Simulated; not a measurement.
Values are calculated unless marked as measured or tabulated.
All-electron atom: the californium ion Cf28+ in [Xe] 4f14 5d2 (the NIST ground configuration).

Level of theory: non-relativistic Kohn-Sham, LDA (Slater exchange, Perdew-Wang correlation), spin-unpolarised, spherical densities, point nucleus; relativity is left out, which matters for an element this heavy (a radial shooting solver on a logarithmic mesh with Libxc functionals).

Energy parts (hartree):
| part | energy |
|---|---|
| total | -29493.0052 |
| kinetic | 29486.6233 |
| electron-nucleus | -67970.3592 |
| Hartree | 9431.0631 |
| exchange-correlation | -440.3323 |

Orbitals (lengths in bohr, moments of r in powers of bohr; r(90%) holds 90 % of the orbital's charge):
orbital  occ.  eigenvalue (hartree)  r(90%)  <1/r>      <r>       <r^4>
1s          2             -4235.544  0.0274  97.40  0.01543   2.544e-07
2s          2             -767.5057  0.0985  23.16  0.06441  0.00003935
2p          6             -745.2435  0.0874  23.22  0.05426  0.00002428
3s          2             -217.9601   0.232  9.182   0.1594    0.001235
3p          6             -206.9037   0.224  9.154   0.1509    0.001063
3d         10             -186.2161   0.200  9.113   0.1303   0.0006677
4s          2             -76.38371   0.474  4.240   0.3344     0.02217
4p          6             -71.15040   0.476  4.173   0.3323     0.02233
4d         10             -61.36036   0.477  4.040   0.3251     0.02201
4f         14             -47.73663   0.465  3.841   0.3050     0.01938
5s          2             -35.45435   0.881  2.177   0.6338      0.2687
5p          6             -33.16744   0.902  2.116   0.6460      0.2942
5d          2             -29.01457   0.948  1.995   0.6709      0.3533

The highest occupied level is 5d at -789.53 eV. The electron density at the nucleus is 6.801e+05 e/bohr^3. For comparison, the ionisation energy in NIST's Atomic Spectra Database is 814 eV (theoretical). In exact Kohn-Sham theory the highest level is minus the ionisation energy, but local and semilocal functionals leave it too shallow, through self-interaction and a potential that decays too fast; potentials with the right tail come closer. Summed over all electrons, <r^2> = 8.854 bohr^2, which gives a Langevin (diamagnetic) susceptibility term of -7.01 x 10^-6 cm^3/mol. The density falls to 0.001 e/bohr^3 at r = 1.51 bohr.

Beside tabulated values, note that spin-unpolarised runs miss the spin-polarisation part of the exchange energy of open shells.

Run time: the run behind this took 0.11 s on one thread (processor not recorded).
